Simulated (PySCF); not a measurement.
**CH6FGeO4P**

CH6FGeO4P is a molecule drawn to mimic a surface site (built as: Ge site whose three back bonds go to CH3, F, OP(=O)(OH)2; end group H), neutral, singlet. The structure, one conformer, was relaxed in the gas phase by PBE0-D3(BJ)/def2-SVP. No frequency run checks that it is a minimum.

SMILES: [CH3][GeH]([F])[O]P(=O)(O)O

```xyz
14

Ge    0.995    0.557   -0.926
C    -0.597    1.072   -1.861
F     1.227    1.690    0.409
O     0.752   -0.952    0.012
P    -0.295   -0.965    1.237
O    -1.648   -0.497    0.859
O     0.465   -0.170    2.399
O    -0.216   -2.463    1.788
H     2.346    0.396   -1.619
H    -0.648    0.579   -2.841
H    -0.617    2.162   -1.996
H    -1.441    0.753   -1.230
H     0.758    0.697    2.070
H    -1.086   -2.874    1.711
```
Atom numbers follow the order of the file, from 1.

Shieldings: GIAO PBE0/pcSseg-1. Shifts are against computed references at the same level: C TMS (σ 184.4 ppm), H TMS (σ 31.27 ppm). Core levels by delta-SCF with SCAN, pcX-2 on the ionised atom and pcseg-1 elsewhere, spin-free X2C (2p3/2 is the spin-free 2p value less a third of a first-order spin-orbit splitting); from the vacuum level, for chosen atoms.

Give the shieldings and core levels atom by atom.


```
      atoms              bonded to  σ (ppm)  δ (ppm)  core level (eV)
        Ge1  1 C + 1 F + 1 O + 1 H   1245.0        -                -
         C2             1 Ge + 3 H    181.5      2.9        1s 291.17
         F3                   1 Ge    355.3        -        1s 691.92
         O4             1 Ge + 1 P    181.1        -        1s 538.53
         P5                    4 O    311.3        -     2p3/2 140.09
         O6                    1 P    157.8        -        1s 536.94
         O7              1 P + 1 H    207.4        -                -
         O8              1 P + 1 H    222.0        -                -
         H9                   1 Ge    25.46     5.81                -
H10 H11 H12                    1 C    29.95     1.32                -
        H13                    1 O    26.88     4.39                -
        H14                    1 O    27.95     3.32                -
```

Values are those of this one static structure, with the three H of a rotating XH3 group averaged; atoms that internal rotation interchanges would show their mean in an NMR spectrum. The mean hides a wide spread in H10 H11 H12 (σ from 28.7 to 30.7 ppm).

Which of O4, O6 holds its core electrons tightest, and by how much against the loosest?

O4 (bonded to 1 Ge + 1 P), by 1.59 eV over O6 (bonded to 1 P).

By CAM-B3LYP/def2-SVPD (TDDFT singlets, Tamm-Dancoff triplets, ionisation by delta-SCF), where does absorption start, and what does vertical ionisation take?

The lowest singlet lies at 7.58 eV (f 0.009), the strongest of the first 6 at 7.89 eV (f 0.050), the lowest triplet at 7.29 eV; vertical ionisation takes 10.87 eV.

Shieldings and excitations lack spin-orbit coupling, which matters at and next to atoms heavier than Zn.

The 3 runs behind this took 8.1 min in all, one thread each of Arm Neoverse V1 on a shared host, launched as `OMP_NUM_THREADS=1 python cluster_run.py task.json out`.
